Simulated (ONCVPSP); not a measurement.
# Cutoff test, astatine (At), ONCV

* Element: astatine (At)
* Generator: ONCVPSP 4.0.1
* Type: optimised norm-conserving Vanderbilt (ONCV)
* Functional: PW91
* Relativity: scalar-relativistic
* Frozen core: [Kr] 4d10 4f14
* Valence charge: 25
* Reference configuration: 5s2 5p6 5d10 6s2 6p5
* Partial waves: 5s+6s: rc 1.15 bohr, ncon 4, nbas 7, qcut 9.3 1/bohr, 2 projectors; 5p+6p: rc 1.35 bohr, ncon 4, nbas 8, qcut 9.4 1/bohr, 2 projectors; 5d: rc 1.85 bohr, ncon 4, nbas 8, qcut 7.4 1/bohr, 1 projector
* Local potential: polynomial inside 1.05 bohr (lpopt 1, dvloc0 1 Ha)
* Core correction: Teter function fitted to the true core (icmod 2), fcfact 0.2

Task: For each optimised wave give the share of its norm inside rc, the residual kinetic energy above qcut (Ha) and the cutoffs (Ha) for errors of 10, 1, 0.1 and 0.01 mHa per electron.

Result:

```csv
wave,norm inside rc,residual KE,10 mHa,1 mHa,0.1 mHa,0.01 mHa
5s,0.918,3.6e-04,33.4,40.0,81.5,120.5
6s,0.079,4.1e-04,32.2,40.3,65.2,116.2
5p,0.929,1.7e-05,16.5,32.2,39.1,57.6
6p,0.054,2.0e-05,14.1,29.1,39.0,56.0
5d,0.945,5.8e-05,19.9,23.5,26.9,62.3
```

The occupied waves need 40 Ha and 81 Ha for 1 and 0.1 mHa.

The ONCVPSP run behind this took 4.2 s of wall time on one thread (processor not recorded).
